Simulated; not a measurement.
Consider the substitution at a C–N bond: `N=C(N)Br` + HI → `N=C(Br)I` + NH₃.

Calculated with an electronic-structure code (gas phase, PBE0-D4/def2-TZVP geometries, no zero-point term in ΔE). CBS: MP2 limit from def2 TZ/QZ plus the TZ coupled-cluster correction, frozen cores. This one scheme is used for every species. DFT in def2-TZVPP. B3LYP here is the variant with VWN-RPA as its local correlation; programs differ in this. def2 core potentials past Kr. For Br, I outer-core shells are correlated without core-valence functions, which leaves a few kJ/mol of doubt a bond. Scalar relativity is left out up to krypton. Each species was taken in one conformer, which may not be the lowest.

| level | ΔE (kJ/mol) | difference from CCSD(T)/CBS |
| --- | --- | --- |
| LDA (SPW92) | 45.9 | 26.2 |
| PBE-D4 | 25.3 | 5.6 |
| B97M-V | 31.9 | 12.2 |
| r2SCAN0-D4 | 39.3 | 19.6 |
| B3LYP | 33.4 | 13.7 |
| BHLYP | 44.3 | 24.6 |
| MP2/def2-SVP | 46.6 | 26.9 |
| CCSD/def2-SVP | 52.7 | 33.0 |
| CCSD(T)/def2-SVP | 48.7 | 29.0 |
| SCS-MP2/def2-QZVPP | 18.2 | -1.5 |
| CCSD(T)/CBS | 19.7 | 0 |

Largest T1 diagnostic among the species: 0.011.

Leaving LDA and LC-ωPBE aside and taking each functional with its dispersion term where it has one, the values, not all of them listed here, spread over 22.0 kJ/mol, from BLYP-D4 to CAM-B3LYP-D4. LDA lies +17.9 kJ/mol from PBE without D4. From PBE to PBE0 (25 % exact exchange), in def2-TZVPP and without D4, ΔE moves by +9.8 kJ/mol. The D4 term adds −4.8 kJ/mol with B3LYP and −2.4 kJ/mol with PBE0; it sums over pairs of atoms, weighted by their polarisabilities, and B3LYP, whose exchange is more repulsive, gets the larger term.

CCSD(T)/CBS has its own doubt, a few kJ/mol and more with outer-core shells, so smaller differences from it don't rank the levels.

Wall-clock times of runs on species here (2 to 7 atoms): BLYP-D4/def2-TZVPP single point (4 runs), 0.3 to 1.6 s each; PBE-D4/def2-TZVPP single point (4 runs), 0.4 to 1.9 s each; LC-wPBE/def2-TZVPP single point (3 runs), 0.75 to 2.5 s each; B97M-V/def2-TZVPP single point (4 runs), 0.9 to 6 s each; PBE0-D4/def2-TZVP relaxation (4 runs), 2 to 25 s each; PBE0-D4/def2-TZVP vibrational analysis (4 runs), 3.6 to 86 s each. They ran on 2 to 4 threads of AMD EPYC 7R13 or Intel Xeon Platinum 8488C (where recorded). Some hosts were shared with other jobs. The program was a development build.
